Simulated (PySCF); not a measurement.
Isomers of C6H11O2 (doublet state), one GFN2-xTB conformer each. Single-point energies are computed at B3LYP/pcH-1 (PySCF, gas phase, no added dispersion term), electronic only. GFN2-xTB treats the open shell by occupation alone, and not every SCF solution was tested for stability.

| SMILES | GFN2-xTB relative energy (kcal/mol) |
| --- | --- |
| [CH2]O[C@H]1CCCCO1 | 18.2 |
| [CH2][C@@H](C)[C@H](C)C(=O)O | 17.0 |
| CC[C](C)C(=O)OC | 0.0 |
| CC(C)O[C@@H](C)[C]=O | 31.7 |
| C[C](C)COC(C)=O | 7.9 |

Conformers: `[CH2:1][O:2][C@H:3]1[CH2:4][CH2:5][CH2:6][CH2:7][O:8]1` (doublet state) with H–C1–O2–C3 169° and 16°, C1–O2–C3–C4 176°, O2–C3–C4–C5 177°, C3–C4–C5–C6 -54°, C4–C5–C6–C7 54°, C5–C6–C7–O8 -57°; `[CH2:1][C@@H:2]([CH3:3])[C@H:4]([CH3:5])[C:6](=[O:7])[OH:8]` (doublet state) with H–C1–C2–C3 169° and -17°, C1–C2–C4–C5 -68°, C2–C4–C6–O7 99°, C4–C6–O8–H 178°; `[CH3:1][CH2:2][C:3]([CH3:4])[C:5](=[O:6])[O:7][CH3:8]` (doublet state) with C1–C2–C3–C4 92°, C2–C3–C5–O6 178°, C3–C5–O7–C8 -179°; `[CH3:1][CH:2]([CH3:3])[O:4][C@@H:5]([CH3:6])[C:7]=[O:8]` (doublet state) with C1–C2–O4–C5 156°, C2–O4–C5–C6 165°, O4–C5–C7–O8 14°; `[CH3:1][C:2]([CH3:3])[CH2:4][O:5][C:6]([CH3:7])=[O:8]` (doublet state) with C1–C2–C4–O5 -108°, C2–C4–O5–C6 79°, C4–O5–C6–C7 -179°.

What does B3LYP/pcH-1 give for the same structures?

```
                      SMILES  B3LYP/pcH-1 E (Eh)  B3LYP/pcH-1 (kcal/mol)  GFN2-xTB (kcal/mol)  point group
             CC[C](C)C(=O)OC          -385.71589                     0.0                  0.0           C1
             C[C](C)COC(C)=O          -385.70818                     4.8                  7.9           C1
[CH2][C@@H](C)[C@H](C)C(=O)O          -385.70422                     7.3                 17.0           C1
        CC(C)O[C@@H](C)[C]=O          -385.68006                    22.5                 31.7           C1
          [CH2]O[C@H]1CCCCO1          -385.66419                    32.4                 18.2           C1
```

Both levels put the same isomer lowest; measured from each level's own lowest isomer, the values differ by up to 14.2 kcal/mol ([CH2]O[C@H]1CCCCO1: 18.2 against 32.4). Neighbours under 5.0 kcal/mol apart (CC[C](C)C(=O)OC and C[C](C)COC(C)=O; C[C](C)COC(C)=O and [CH2][C@@H](C)[C@H](C)C(=O)O) can change places with a better method, another conformer or zero-point energy.

As an exercise, what shares would exp(−E/RT) give at 1000 K from these electronic energies alone (no entropy, no degeneracies)?

RT = 1.987 kcal/mol: CC[C](C)C(=O)OC 89.9 %, C[C](C)COC(C)=O 7.9 %, [CH2][C@@H](C)[C@H](C)C(=O)O 2.3 %, CC(C)O[C@@H](C)[C]=O under 0.1 %, [CH2]O[C@H]1CCCCO1 under 0.1 %.

Cost: 5 timed runs behind this (inputs of 19 atoms) took 85 s to 2.4 min of wall time each (median 95 s), on one thread of various Arm Neoverse processors. The hosts were shared with other jobs.
